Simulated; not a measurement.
Reactions of C$_{2}$H$_{8}$FNSi (`CN[SiH](C)F`).

Isolated molecules relaxed with PBE0-D4/def2-TZVP; ΔE leaves out vibrations. CCSD(T)/CBS adds triple-zeta CCSD(T) − MP2 to the extrapolated MP2 energy (def2 sets, frozen cores). This one scheme is used for every species. Functionals use def2-TZVPP. B3LYP here is the variant with VWN-RPA as its local correlation; programs differ in this. Triplets are unrestricted, without spin–orbit coupling. For Br, Se outer-core shells are correlated without core-valence functions, which leaves a few kJ/mol of doubt a bond. Scalar relativity is left out up to krypton. Each species was taken in one conformer, which may not be the lowest. Close contacts that the SMILES don't draw, and that count in the energies: Br···B 2.28 Å in `BC(C)Br`.

```csv
reaction,r2SCAN-D4 (eV),MP2/CBS(def2) (eV),CCSD/CBS(def2) (eV),B3LYP-D4 (eV),CCSD(T)/CBS(def2) (eV)
`CN[SiH](C)F` → `[CH2]` (triplet) + `CN[SiH2]F`,4.83,5.16,4.91,4.95,5.02
`CN[SiH](C)F` → `CC(F)[SiH2]N`,2.31,2.45,2.37,2.29,2.35
`CN[SiH](C)F` + `BC(C)Br` → `CN[SiH](F)Br` + `BC(C)C`,-0.66,-0.74,-0.79,-0.70,-0.72
`CN[SiH](C)F` + `N[SiH](N)N` → `C[Si](N)(N)N` + `CN[SiH2]F`,0.05,0.03,0.04,0.04,0.04
`CN[SiH](C)F` → `C[SiH2]C(N)F`,2.77,3.01,2.93,2.78,2.89
`CN[SiH](C)F` + NH₃ → `CN[SiH](N)F` + CH₄,-0.75,-0.75,-0.75,-0.75,-0.73
`CN[SiH](C)F` + `N[SiH3]` → `C[SiH](F)N[SiH3]` + CH₃NH₂,-0.08,-0.09,-0.09,-0.08,-0.10
`CN[SiH](C)F` → `C[SiH](F)CN`,0.81,0.84,0.82,0.83,0.82
`CN[SiH](C)F` → `NCC[SiH2]F`,1.25,1.25,1.22,1.26,1.22
`CN[SiH](C)F` + `OC(O)[SeH]` → `COC(O)[SeH]` + `CN[SiH2]F`,1.00,0.98,0.93,0.91,0.93
```

Largest T1 diagnostic: 0.011, for `C[SiH2]C(N)F`.

Wall-clock times of runs on species here (3 to 14 atoms): PBE0-D4/def2-TZVPP single point (20 runs), 0.25 to 6 s each on 2 to 4 threads; CCSD(T)/def2-TZVPP single point (20 runs), 0.55 s to 6.8 min each on 2 to 4 threads, plus one NVIDIA H100 GPU for one of the runs. They ran on various AMD EPYC, Arm Neoverse and Intel Xeon processors (where recorded). Some hosts and some GPUs were shared, and the program was a development build.
